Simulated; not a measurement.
Be3+, configuration 1s0.5 2p0.5 (fractional occupations, a model configuration).

Method: non-relativistic Kohn-Sham, r2SCAN, spin-polarised, spherical densities, point nucleus; open shells are filled with parallel spins first; meta-GGA in the generalised Kohn-Sham scheme; computed with a radial shooting solver on a logarithmic mesh with Libxc functionals.

Energy parts (eV):
total: -136.104
kinetic: 135.912
electron-nucleus: -271.795
Hartree: 17.099
exchange-correlation: -17.320

Orbitals (lengths in bohr, moments of r in powers of bohr; r(90%) holds 90 % of the orbital's charge):
\begin{tabular}{lrrrrrr}
orbital & occ. & eigenvalue (eV) & <1/r> & <r^4> & <r^2> & r(90%) \\ \hline
1s up & 0.5 & -208.3581 & 4.064 & 0.08363 & 0.1820 & 0.655 \\
2s up & 0 & -44.0805 & 0.9366 & 13.34 & 2.852 & 2.38 \\
2p up & 0.5 & -41.9512 & 0.9298 & 9.067 & 2.198 & 2.17 \\
\end{tabular}

The highest occupied level is 2p up at -41.951 eV. The configuration is held as typed, so some empty levels lie below it. Summed over all electrons, <r^2> = 1.190 bohr^2, which gives a Langevin (diamagnetic) susceptibility term of -0.943 x 10^-6 cm^3/mol. The spin density at the nucleus is 10.60 e/bohr^3 (1s 10.60), a Fermi contact field of 556 T.

The run behind this took 0.07 s of wall time on one thread (processor not recorded).
